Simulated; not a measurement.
Coupled-cluster diagnostics for Ga(SeMe2)H3 (C₂H₉GaSe).

Geometry of the singlet (PBE0-D4/def2-SVP):

| atom | x (Å) | y (Å) | z (Å) |
| --- | --- | --- | --- |
| Ga1 | -1.677 | 1.230 | 0.413 |
| Se2 | 0.789 | 0.721 | -0.278 |
| C3 | 0.411 | -0.639 | -1.606 |
| C4 | 1.216 | -0.460 | 1.198 |
| H5 | -0.378 | -1.304 | -1.231 |
| H6 | 1.327 | -1.199 | -1.837 |
| H7 | 0.057 | -0.119 | -2.505 |
| H8 | 0.370 | -1.137 | 1.378 |
| H9 | 2.133 | -1.020 | 0.974 |
| H10 | 1.372 | 0.175 | 2.080 |
| H11 | -2.150 | 1.982 | -0.892 |
| H12 | -1.381 | 2.064 | 1.721 |
| H13 | -2.088 | -0.294 | 0.585 |

Correlated methods freeze 20 core orbitals; core or outer-core shells of Ga, Se are correlated, in sets that lack core-valence functions.

**Question.** Estimate the CCSD(T) correlation energy, the shares of MP2 and (T), T1 and the reference's ⟨S²⟩ for: charge 0, singlet, own geometry in def2-TZVP; and the rough time on 2 threads of AMD EPYC 7R13 on a shared host and a share (18 GiB) of an NVIDIA H100 80GB HBM3.

**Answer.** 
```tsv
state	basis	correlation (eV)	MP2 share (%)	(T) share (%)	T1	⟨S²⟩ (pure)	wall time
charge 0, singlet, own geometry	def2-TZVP	-25.845	91.6	3.6	0.011	0.00 (0.00)	19 s
```
Customary marks for T1 are 0.02 (closed shells), 0.045 (open shells) and about 0.05 (3d metals). T1 stays under 0.02 throughout.
